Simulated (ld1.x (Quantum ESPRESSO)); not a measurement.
# plutonium (Pu), TM: configuration errors across variants

```
Element                 : plutonium (Pu)
Generator               : ld1.x (Quantum ESPRESSO) 7.5
Type                    : norm-conserving Troullier–Martins (Kleinman–Bylander form)
Functional              : PBEsol
Relativity              : scalar-relativistic
Frozen core             : [Xe] 4f14 5d10 6s2
Valence charge          : 14
Reference configuration : 5f6 6p6 6d0 7s0 7p0 (charge +2)
Partial waves           : 6p (bound): rc 2.20 bohr; 6d (bound, empty): rc 4.05 bohr; 5f (bound): rc 1.50 bohr; 7s (bound, empty): rc 3.10 bohr
Local potential         : the s channel
Core correction         : a·sin(br)/r model core inside 1.00 bohr
```

All-electron excitation energies from the reference (eV): (1) 5f6 6p6 6d0 7s2 7p0 -18.004; (2) 5f6 6p6 6d0 7s1 7p0 -11.649; (3) 5f5 6p6 6d0 7s0 7p0 21.688; (4) 5f4 6p6 6d0 7s0 7p0 57.377; (5) 5f6 6p6 6d1 7s1 7p0 -15.433; (6) 5f6 6p6 6d0 7s1 7p1 -14.961; (7) 5f7 6p6 6d0 7s0 7p0 -9.630.

Tests that are not counted but printed errors over 1 eV. “all radii but the core radius scaled by about 1.39 (s 4.32, p 3.06, d 5.64, f 2.10 bohr)”: 5f6 6p6 6d1 7s1 7p0 (solver errors, printed error -1387 eV).

A true bound ghost makes a file unfit for plane-wave use even where its test errors are small: the radial tests pick states by their node count and pass the ghost by.

Errors AE − PS in meV (a dash: test not solved or not reliable):

| change | (1) | (2) | (3) | (4) | (5) | (6) | (7) | bound ghosts |
| --- | --- | --- | --- | --- | --- | --- | --- | --- |
| base | -7.4 | -1.0 | -418 | -1820 | -11 | -196 | -311 | none |
| all radii but the core radius scaled by about 0.74 (s 2.28, p 1.62, d 2.98, f 1.10 bohr) | +89 | +28 | -409 | -1852 | +48 | -74 | -279 | s (extra level of the local part) |
| all radii but the core radius scaled by about 0.84 (s 2.62, p 1.86, d 3.42, f 1.26 bohr) | +23 | +8.3 | -421 | -1849 | +6.5 | -136 | -302 | none |
| all radii but the core radius scaled by about 0.88 (s 2.74, p 1.94, d 3.58, f 1.32 bohr) | +9.0 | +3.9 | -430 | -1884 | -2.7 | -161 | -311 | none |
| all radii but the core radius scaled by about 1.04 (s 3.24, p 2.30, d 4.22, f 1.56 bohr) | -9.0 | -1.4 | -404 | -1752 | -11 | -200 | -306 | none |
| all radii but the core radius scaled by about 1.17 (s 3.64, p 2.58, d 4.76, f 1.76 bohr) | -7.4 | -1.5 | -365 | -1561 | +7.6 | -192 | -290 | none |
| all radii but the core radius scaled by about 1.25 (s 3.86, p 2.74, d 5.06, f 1.88 bohr) | -4.4 | -2.6 | -342 | -1437 | +33 | -178 | -282 | none |
| all radii but the core radius scaled by about 1.31 (s 4.06, p 2.88, d 5.32, f 1.96 bohr) | -3.4 | -4.8 | -323 | -1335 | +58 | -166 | -276 | none |
| all radii but the core radius scaled by about 1.39 (s 4.32, p 3.06, d 5.64, f 2.10 bohr) | -4.0 | -8.7 | -303 | -1225 | – | -151 | -269 | none |

Task: Give the same row for: all radii but the core radius scaled by about 1.10 (s 3.40, p 2.42, d 4.44, f 1.64 bohr).

Result: -8.9, -1.4, -387, -1671, -6.3, -199, -299; bound ghosts: none.

Run times: 10 timed runs behind this needed 2.6 to 3.7 s of wall time each (median 2.6 s), on one thread (processor not recorded).
